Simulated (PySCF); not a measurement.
Isomers of [C3H6N]+ (charge +1). Computed with PBE0-D3(BJ)/def2-SVP geometry optimisation, gas phase in PySCF 2.14.0. One conformer each; no zero-point energy, no entropy. No frequencies were run at this level. Point groups hold within 0.08 Å.

Question: Rank from lowest to highest electronic energy at this level (kJ/mol).
A. `C[N+]#CC`
B. `C#CC[NH3+]`

Answer: A (0.0), B (122.3).

As drawn, the higher has an N–H bond, which the lower lacks.

| SMILES | E (Eh) | E rel (kJ/mol) | dipole about centre of mass (D) | point group | A, B, C (MHz) |
| --- | --- | --- | --- | --- | --- |
| CC#[N+]C | -172.06757 | 0.0 | 0.52 | C3v | 77264, 3572, 3572 |
| C#CC[NH3+] | -172.02101 | 122.3 | 5.69 | Cs | 27012, 4492, 4035 |

***

Isomers of C9H7Br. Method used: PySCF 2.14.0, PBE0-D3(BJ)/def2-SVP geometry optimisation, gas phase. One conformer each; no zero-point energy, no entropy. No frequencies were run at this level. Point groups hold within 0.08 Å.

**Question.** Order them by energy at this level, lowest first, and give relative energies in kJ/mol.
A. `BrC1=CC=CC12C=CC=C2`
B. `CC#CC1=CC=C(Br)C=C1`

**Answer.** B (0.0), A (52.5).

As drawn, the lower has an aromatic ring and a C≡C bond, which the higher lacks; the higher has a C=C bond outside aromatic rings and a quaternary carbon, which the lower lacks.

```tsv
SMILES	E (Eh)	E rel (kJ/mol)	dipole (D)	point group	A, B, C (MHz)
CC#Cc1ccc(Br)cc1	-2920.01635	0.0	2.26	near Cs	5482, 307.6, 291.8
BrC1=CC=CC12C=CC=C2	-2919.99635	52.5	1.17	Cs	1362, 938.5, 639.9
```

Run times: 4 timed runs behind this (PBE0-D3(BJ)/def2-SVP geometry optimisation; inputs of 10 to 17 atoms) took 11 s to 4.3 min of wall time each, on one thread of Arm Neoverse V1 (where recorded). Some hosts were shared with other jobs, which can slow a run.
